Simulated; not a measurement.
Ligand exchange: CH6O3Si + C3H8MgO → CH6O4Si + C3H8Mg

Species: CH6O3Si `CO[SiH](O)O`, singlet; C3H8MgO `C[CH](C)[Mg][OH]`, singlet; CH6O4Si `CO[Si](O)(O)O`, singlet; C3H8Mg `C[CH](C)[MgH]`, singlet. The partners trade H for OH: Si–H and Mg–OH bonds give way to Si–OH and Mg–H.

Shapes, held fixed at every level: PBE0-D4/def2-TZVP. Flexible molecules stand in one conformer, not always the lowest. Programs: an electronic-structure code. The zero-point and thermal change to 298 K, harmonic and unscaled (PBE0-D4/def2-TZVP), is -4.8 kJ/mol.

```tsv
level	kind	ΔH(298 K) (kJ/mol)	less CCSD(T)/def2-TZVPP	core time (sum over the molecules)
HF/def2-SVP	Hartree–Fock	+19.0	+13.2	–
SPW92/def2-TZVPP	LDA	+0.8	-5.0	58 s
PBE-D4/def2-TZVPP	GGA	+8.3	+2.5	92 s
B3LYP-D4/def2-TZVPP	global hybrid	+7.4	+1.6	2.3 min
r2SCAN0-D4/def2-TZVPP	global hybrid	+2.1	-3.7	2.5 min
wB97M-V/def2-TZVPP	range-separated hybrid	+4.2	-1.6	4.4 min
MP2/def2-SVP	perturbation theory	+32.0	+26.2	–
CCSD(T)/def2-TZVPP	coupled cluster or CI	+5.8	0.0	60 min
```

The highest level, CCSD(T)/def2-TZVPP, gives ΔH(298 K) = +5.8 kJ/mol; the levels span +0.8 to +32.0. The column of differences is taken from that level and isn't an error. No measured value is set beside it here. Correlated rows may include outer-core shells of Mg, which these sets cover unevenly. Core time is wall time times threads, on shared x86 and Arm servers, and rough.

Run times: 32 timed runs behind this (inputs of 11 to 13 atoms) took 1.2 s to 6 min of wall time each (median 11 s), on 4 threads of Arm Neoverse V2 or Intel Xeon at 2.5 GHz (where recorded). Of these: PBE-D4/def2-TZVPP single point (4 runs), 2.4 to 15 s each; CCSD(T)/def2-TZVPP single point (4 runs), 1.7 to 6 min each. Each time covers all that its run computed. Some hosts were shared, so the times are rough. The program was a development build.
